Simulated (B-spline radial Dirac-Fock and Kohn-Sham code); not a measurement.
# X-ray form factors of radium in several charge states

The computed values come from an atomic code on a B-spline grid: Dirac-Fock orbitals of the configuration average with a finite nucleus.

Configurations: Ra [Rn] 7s2; Ra⁷⁺ [Xe] 4f14 5d10 6s2 6p1; Ra¹⁰⁺ [Xe] 4f14 5d10; Ra¹¹⁺ [Xe] 4f14 5d9. The first column is f₀ of Ra, the others are differences from it.

| s (Å⁻¹) | Ra | Δ Ra⁷⁺ | Δ Ra¹⁰⁺ | Δ Ra¹¹⁺ |
| --- | --- | --- | --- | --- |
| 0 | 88.000 | -7.000 | -10.000 | -11.000 |
| 0.1 | 82.202 | -3.428 | -5.782 | -6.682 |
| 0.2 | 73.728 | -0.616 | -1.635 | -2.283 |
| 0.3 | 65.695 | +0.367 | +0.355 | +0.004 |
| 0.4 | 58.878 | +0.291 | +0.590 | +0.480 |
| 0.5 | 53.047 | +0.014 | +0.196 | +0.228 |
| 0.7 | 43.503 | -0.101 | -0.203 | -0.129 |
| 0.9 | 36.334 | +0.005 | -0.046 | -0.034 |
| 1.1 | 30.789 | +0.034 | +0.065 | +0.045 |
| 1.4 | 24.311 | +0.002 | +0.026 | +0.011 |
